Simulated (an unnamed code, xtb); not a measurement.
One start, two levels: Li3O, start arrangement: rhombus, atoms in the order Li-O-Li-Li.

```xyz
4

Li    -1.0834     0.1966     0.2988
O     -0.1048     1.4605    -1.3406
Li     1.0834    -0.1966    -0.2988
Li     0.1048    -1.4605     1.3406
```
Charge 0, spin multiplicity 2.

With GFN2-xTB as run in xtb 6.7.1 the first stationary point (minimum) lies 80.4 kcal/mol below the start; the atoms rearrange to a network that is planar, 5 bonds (2 Li with 2 neighbours, 1 Li with 3 neighbours, 1 O with 3 neighbours); point group C2v.

### Question
What does r2SCAN0/def2-TZVP, unrestricted as run in the unnamed code give from the same start?

### Answer
A different structure: the first stationary point (minimum) lies 107.2 kcal/mol below the start; the atoms rearrange to a network that is planar, 6 bonds (3 Li with 3 neighbours, 1 O with 3 neighbours); point group D3h (to within the tolerance of the relaxation).
Bond lengths (Å): Li1–O2 1.669, Li1–Li3 2.897, Li1–Li4 2.888, O2–Li3 1.669, O2–Li4 1.670, Li3–Li4 2.888; angles (°): O2–Li1–Li3 29.8, O2–Li1–Li4 30.1, Li3–Li1–Li4 59.9, Li1–O2–Li3 120.4, Li1–O2–Li4 119.8, Li3–O2–Li4 119.8, Li1–Li3–O2 29.8, Li1–Li3–Li4 59.9, O2–Li3–Li4 30.1, Li1–Li4–O2 30.1, Li1–Li4–Li3 60.2, O2–Li4–Li3 30.1. The multiplicity was held at 2; other spin states were not compared, and one may lie lower.
GFN2-xTB: This xTB method has no spin polarisation; the multiplicity only sets the occupations.
r2SCAN0: <S²> = 0.75. Bonds are judged by distance (1.2 times the sum of covalent radii, 1.32 for bridging hydrogen, 1.5 where pieces are held stiffly; atoms across a flat four-ring of two O, N, S or halogen bridges, and doubly bridged s-block atoms, are not joined).
